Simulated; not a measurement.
`[CH3][ZnH]` + `[SH][SnH3]` → `C[S][SnH3]` + `[ZnH2]` at 298.15 K and 1 bar (substitution at a C–Zn bond).

Computed with an electronic-structure code on PBE0-D4/def2-TZVP structures; ΔE is electronic, products minus reactants. CBS: MP2 limit from def2 TZ/QZ plus the TZ coupled-cluster correction, frozen cores. Elements past krypton have def2 core potentials. For Sn outer-core shells are correlated without core-valence functions, which leaves a few kJ/mol of doubt a bond. Scalar relativity is left out up to krypton.

```
     species  CCSD(T)/CBS energy (Eh)  H − E (kJ/mol)  S (J/(mol·K))
`[CH3][ZnH]`              -1818.81862           120.8          253.5
`[SH][SnH3]`               -614.20548            91.8          301.7
`C[S][SnH3]`               -653.46026           174.1          339.7
    `[ZnH2]`              -1779.54550            39.9          200.9
```

H − E and S are ideal-gas, rigid-rotor, harmonic terms from PBE0-D4/def2-TZVP. 1 Eh = 2625.50 kJ/mol, R = 8.31446 J/(mol·K).

Question: By hand: ΔE, ΔH, ΔS and ΔG.

Answer: ΔE = (-653.46026) + (-1779.54550) − (-1818.81862) − (-614.20548) = 0.01834 Eh = 48.2 kJ/mol. Δ(H − E) = 174.1 + 39.9 − 120.8 − 91.8 = 1.4, so ΔH = 49.6 kJ/mol. ΔS = 339.7 + 200.9 − 253.5 − 301.7 = -14.6 J/(mol·K). ΔG = 49.6 − 298.15 × (-14.6)/1000 = 54.0 kJ/mol.

Question: By hand: the equilibrium constant, and the temperature at which ΔG would vanish if ΔH and ΔS stayed fixed.

Answer: log₁₀ K = −ΔG/(RT ln 10) = -9.5. ΔH and −TΔS have one sign here, so there is no such temperature.

The number of gas molecules stays the same, so ΔS is small and ΔH decides. A doubt of 5 kJ/mol in ΔE shifts log₁₀ K by 0.9 here. These are equilibria of isolated gas molecules and say nothing of rates. Largest T1 diagnostic: 0.016 (customary marks: 0.02 for closed shells, 0.045 for open ones).

Wall times of runs on species here (3 to 9 atoms): PBE0-D4/def2-TZVP relaxation (4 runs), 3.4 to 34 s each; PBE0-D4/def2-TZVP vibrational analysis (4 runs), 9 s to 2.9 min each. They ran on 2 to 4 threads of Arm Neoverse V2 (where recorded). Some hosts were shared with other jobs. The program was a development build.
